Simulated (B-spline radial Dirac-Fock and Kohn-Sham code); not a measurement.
## Photoabsorption cross section of Cm⁵⁺ by shell

System: the Cm⁵⁺ ion, configuration [Rn] 5f5.

The run's input, task.json:

```json
{"items": [{
  "Z": 96,
  "q": 5,
  "cfg": [[1, 0, 2], [2, 0, 2], [2, 1, 6], [3, 0, 2], [3, 1, 6], [3, 2, 10], [4, 0, 2], [4, 1, 6], [4, 2, 10], [4, 3, 14], [5, 0, 2], [5, 1, 6], [5, 2, 10], [5, 3, 5], [6, 0, 2], [6, 1, 6]],
  "A": 247,
  "rrms": 5.8153,
  "do": ["binding", "quiet", "photo"],
  "hv": [28.9, 33.8, 39.7, 63.9, 73.8, 277.0, 354.0, 603.0, 1170.0, 1980.0, 3030.0, 3730.0, 3770.0, 4570.0, 5520.0, 7020.0, 7960.0, 8980.0, 11400.0, 12700.0, 25600.0, 26400.0, 89700.0, 155000.0]
}]}
```

Launch: `python xray_run.py task.json out`

Method: independent-particle photoionisation in a Dirac-Hartree-Slater potential with a Latter tail, all multipoles, thresholds from Dirac-Fock ΔSCF. Computed with a B-spline atomic structure program.

Computed thresholds (eV): K 128301.5, L1 24604.7, L2 23724.7, L3 19042.6, M1 6419.0, M2 6020.3, M3 4920.3, M4 4300.4, M5 4085.5, N1 1764.8, N2 1582.1, N3 1286.6, N4 997.4, N5 943.9, N6 561.3, N7 547.3, O1 461.7, O2 386.3, O3 313.4, O4 199.5, O5 188.3, O6 69.63, O7 68.09, P1 120.6, P2 94.40, P3 79.75.

| photon energy (eV) | total (b) | K (%) | L (%) | M (%) | N (%) | O (%) | P (%) |
| --- | --- | --- | --- | --- | --- | --- | --- |
| 73.8 | 1.375e+07 | – | – | – | – | 100.0 | – |
| 277 | 507600 | – | – | – | – | 75.9 | 24.1 |
| 354 | 720800 | – | – | – | – | 88.1 | 11.9 |
| 603 | 3.745e+06 | – | – | – | 83.3 | 15.5 | 1.2 |
| 1170 | 2.336e+06 | – | – | – | 87.9 | 11.4 | 0.7 |
| 1980 | 903300 | – | – | – | 86.8 | 12.3 | 0.9 |
| 3030 | 355200 | – | – | – | 84.9 | 14.0 | 1.1 |
| 3730 | 221200 | – | – | – | 84.0 | 14.8 | 1.2 |
| 3770 | 215800 | – | – | – | 83.9 | 14.8 | 1.3 |
| 4570 | 442900 | – | – | 69.0 | 25.8 | 4.8 | 0.4 |
| 5520 | 321600 | – | – | 72.8 | 22.4 | 4.4 | 0.4 |
| 7020 | 195800 | – | – | 75.0 | 20.3 | 4.2 | 0.4 |
| 7960 | 143600 | – | – | 74.9 | 20.3 | 4.3 | 0.5 |
| 8980 | 106300 | – | – | 74.9 | 20.2 | 4.4 | 0.5 |
| 11400 | 58260 | – | – | 74.8 | 20.1 | 4.5 | 0.6 |
| 12700 | 44240 | – | – | 74.7 | 20.1 | 4.6 | 0.6 |
| 25600 | 27290 | – | 73.5 | 19.7 | 5.3 | 1.3 | 0.2 |
| 26400 | 25260 | – | 73.6 | 19.6 | 5.3 | 1.3 | 0.2 |
| 89700 | 1031 | – | 75.0 | 18.5 | 5.0 | 1.3 | 0.3 |
| 155000 | 985.8 | 75.8 | 18.1 | 4.4 | 1.2 | 0.3 | 0.1 |

Run: 12 s of CPU time on 1 thread of Neoverse-N1 (shared host), peak memory 0.46 GiB.
